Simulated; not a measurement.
Gas-phase reaction (SMILES): N[SiH2]N -> N[SiH-]N + H+; deprotonation at the site shown.

Geometries: B3LYP-D3(BJ)/def2-TZVP minima from the program, one conformer each, not searched for the lowest. Valence correlation only, unless marked. No spin-orbit coupling. No relativistic terms. CBS(X,Y): correlation extrapolated as X^-3; Hartree-Fock from the larger set. [CCSD(T)-MP2]/basis is that difference in the basis named. Anions need diffuse functions, of which def2-TZVPD holds fewer than the aug- sets. Thermal terms are rigid-rotor harmonic-oscillator values from B3LYP-D3(BJ) frequencies at 298.15 K and 1 atm. 1 Eh = 627.5095 kcal/mol. The proton has no electrons: its energy is zero and its thermal terms are those of translation.

```json
[
 {"species": "N[SiH2]N", "E, RI-MP2/CBS(aug-cc-pV(T+d)Z,aug-cc-pV(Q+d)Z)+[CCSD(T)-MP2]/aug-cc-pV(T+d)Z (Eh)": "-402.15017", "E, PBE0-D4/def2-TZVPD (unnamed code + dftd4) (Eh)": "-402.47185", "H - E (Eh)": "0.07538"},
 {"species": "N[SiH-]N", "E, RI-MP2/CBS(aug-cc-pV(T+d)Z,aug-cc-pV(Q+d)Z)+[CCSD(T)-MP2]/aug-cc-pV(T+d)Z (Eh)": "-401.52402", "E, PBE0-D4/def2-TZVPD (unnamed code + dftd4) (Eh)": "-401.84673", "H - E (Eh)": "0.06393"},
 {"species": "H+", "E, RI-MP2/CBS(aug-cc-pV(T+d)Z,aug-cc-pV(Q+d)Z)+[CCSD(T)-MP2]/aug-cc-pV(T+d)Z (Eh)": "0.00000", "E, PBE0-D4/def2-TZVPD (unnamed code + dftd4) (Eh)": "0.00000", "H - E (Eh)": "0.00236"}
]
```

Task: Work out ΔE and ΔH at 298.15 K at the first level, then ΔH at the second.

Result: 
1. ΔE = [(-401.52402) + (0.00000)] - [(-402.15017)] = 0.62615 Eh = 392.9 kcal/mol at RI-MP2/CBS(aug-cc-pV(T+d)Z,aug-cc-pV(Q+d)Z)+[CCSD(T)-MP2]/aug-cc-pV(T+d)Z.
2. The terms H - E add up to -0.00909 Eh, so ΔH = (0.62615 + (-0.00909))×627.5095 = 387.2 kcal/mol.
3. At PBE0-D4/def2-TZVPD the same steps give ΔE = 392.3 and ΔH = 386.6 kcal/mol, a shift of -0.6 from the first level.
4. These values are not checked against measurement here, since the tables used lack a sound gas-phase enthalpy of formation for at least one species, or one in the same ion convention.
